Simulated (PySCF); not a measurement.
Species: C₄H₆AlCl.
Atom-mapped SMILES: `[CH3:1][C:2]#[C:3][Al:4]([CH3:5])[Cl:6]` (hydrogens: H7, H8, H9 on C1; H10, H11, H12 on C5)

The calculation used PySCF 2.14.0, PBE0-D3(BJ)/def2-SVP geometry optimisation, gas phase.

Q: List the bond lengths and angles at this level.

A: 
```tsv
bond	length (Å)
C1–C2	1.450
C2≡C3	1.224
C3–Al4	1.894
Al4–C5	1.938
Al4–Cl6	2.112
C1–H7, C1–H8, C1–H9	1.101
C5–H10, C5–H11, C5–H12	1.102
```

Bonds in one row agree within 0.01 Å and their mean is given. A selection of angles:
```tsv
angle	degrees
C2–C1–H7	110.8
H7–C1–H8	107.7
C1–C2–C3	179.8
C2–C3–Al4	178.1
C3–Al4–C5	123.0
C3–Al4–Cl6	117.4
C5–Al4–Cl6	119.6
Al4–C5–H10	110.2
Al4–C5–H11	112.9
Al4–C5–H12	110.6
H10–C5–H11	107.9
H11–C5–H12	108.5
```

The 6 heavy atoms lie in one plane (0.004 Å rms). Al4 (aluminium bonded to 2 C and Cl) is planar (angles 123.0°, 119.6° and 117.4°, sum 360.0°, 0.00 Å off the plane of its three neighbours). The Al–C distances run from 1.894 Å (C3–Al4, drawn single) to 1.938 Å (Al4–C5, drawn single), a spread of 0.044 Å. The C–C distances run from 1.224 Å (C2≡C3, drawn triple) to 1.450 Å (C1–C2, drawn single), a spread of 0.226 Å.

Stationary, but not proved a minimum.

The PBE0-D3(BJ)/def2-SVP geometry optimisation behind this (12 atoms in its input) took 26 s of wall time on one thread of Arm Neoverse V2, with a peak memory of 0.51 GiB. The host was shared with other jobs.
